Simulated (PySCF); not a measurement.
## Si2GeH8O2

The system: Si2GeH8O2, a small molecule; neutral, singlet. The structure, one conformer, was relaxed in the gas phase by PBE0-D3(BJ)/def2-SVP. No frequency run checks that it is a minimum.

SMILES: [SiH3][O][GeH2][O][SiH3]

```csv
atom,x (Å),y (Å),z (Å)
Si1,-2.102,0.335,-0.837
O2,-1.436,-0.242,0.572
Ge3,-0.083,-1.292,1.007
O4,1.348,-0.714,0.145
Si5,2.168,0.725,0.006
H6,-2.018,-0.693,-1.923
H7,-3.533,0.662,-0.578
H8,-1.388,1.567,-1.289
H9,-0.336,-2.715,0.500
H10,0.111,-1.130,2.519
H11,2.119,1.489,1.293
H12,3.588,0.424,-0.334
H13,1.570,1.567,-1.073
```

Shieldings: GIAO PBE0/pcSseg-1. Shifts are against computed references at the same level: H TMS (σ 31.27 ppm), Si TMS (σ 352.0 ppm). Core levels by delta-SCF with SCAN, pcX-2 on the ionised atom and pcseg-1 elsewhere, spin-free X2C (2p3/2 is the spin-free 2p value less a third of a first-order spin-orbit splitting); from the vacuum level, for chosen atoms.

Problem. Give the shieldings and core levels atom by atom.

Solution. 
```json
{"atoms": "Si1", "bonded to": "1 O + 3 H", "σ (ppm)": "385.0", "δ (ppm)": "-33.0", "core level (eV)": "2p3/2 107.39"}
{"atoms": "O2", "bonded to": "1 Ge + 1 Si", "σ (ppm)": "295.0", "δ (ppm)": "-", "core level (eV)": "1s 537.53"}
{"atoms": "Ge3", "bonded to": "2 O + 2 H", "σ (ppm)": "1340.4", "δ (ppm)": "-", "core level (eV)": "-"}
{"atoms": "O4", "bonded to": "1 Ge + 1 Si", "σ (ppm)": "294.6", "δ (ppm)": "-", "core level (eV)": "1s 537.55"}
{"atoms": "Si5", "bonded to": "1 O + 3 H", "σ (ppm)": "384.6", "δ (ppm)": "-32.6", "core level (eV)": "2p3/2 107.42"}
{"atoms": "H6 H7 H8", "bonded to": "1 Si", "σ (ppm)": "26.16", "δ (ppm)": "5.11", "core level (eV)": "-"}
{"atoms": "H9", "bonded to": "1 Ge", "σ (ppm)": "25.82", "δ (ppm)": "5.45", "core level (eV)": "-"}
{"atoms": "H10", "bonded to": "1 Ge", "σ (ppm)": "25.82", "δ (ppm)": "5.45", "core level (eV)": "-"}
{"atoms": "H11 H12 H13", "bonded to": "1 Si", "σ (ppm)": "26.15", "δ (ppm)": "5.12", "core level (eV)": "-"}
```

Values are those of this one static structure, with the three H of a rotating XH3 group averaged; atoms that internal rotation interchanges would show their mean in an NMR spectrum.

Problem. By CAM-B3LYP/def2-SVPD (TDDFT singlets, Tamm-Dancoff triplets, ionisation by delta-SCF), where does absorption start, and what does vertical ionisation take?

Solution. The first singlet with intensity lies at 7.35 eV (f 0.003); what lies below it is dark. The lowest singlet lies at 7.25 eV (f 0.001), the strongest of the first 6 at 7.58 eV (f 0.005), the lowest triplet at 6.87 eV; vertical ionisation takes 10.68 eV.

Shieldings and excitations lack spin-orbit coupling, which matters at and next to atoms heavier than Zn.

Time and hardware: 3 timed runs behind this (inputs of 13 atoms) took 21 s to 3.8 min of wall time each, on one thread of Arm Neoverse V1. Among them: PBE0/pcSseg-1 NMR shielding, 21 s; TDDFT CAM-B3LYP/def2-SVPD, 3.8 min. Each time covers all that its run computed. The hosts were shared with other jobs, which can slow a run.
